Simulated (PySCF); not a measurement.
Computed shifts of a molecule C₃H₈O₂Si, PySCF with PBE/pcSseg-1, GIAO, gas phase, protons of any methyl group averaged and all other nuclei listed singly, in ppm (number of nuclei): ¹³C: 246.3 (1), 69.0 (1), 66.2 (1). ²⁹Si: -71.6 (1). ¹H: 12.78 (1), 4.33 (1), 4.09 (1), 3.97 (1), 3.87 (3), 3.87 (1). References: ¹³C against TMS (σ = 182.0 ppm); ¹⁷O against H2O (σ = 334.3 ppm); ²⁹Si against TMS (σ = 335.4 ppm); ¹H against TMS (σ = 31.49 ppm), references at their B3LYP-D3(BJ)/def2-TZVP geometries, non-relativistic. Geometry: B3LYP-D3(BJ)/def2-SVP. The values are those of a single conformer.

**Question.** Which structure fits?
A. COC[SiH2]C=O
B. [SiH3]O[C@@H]1CCO1
C. C=C[Si](C)(O)O
D. O[Si]1(O)CCC1

**Answer.** A, COC[SiH2]C=O
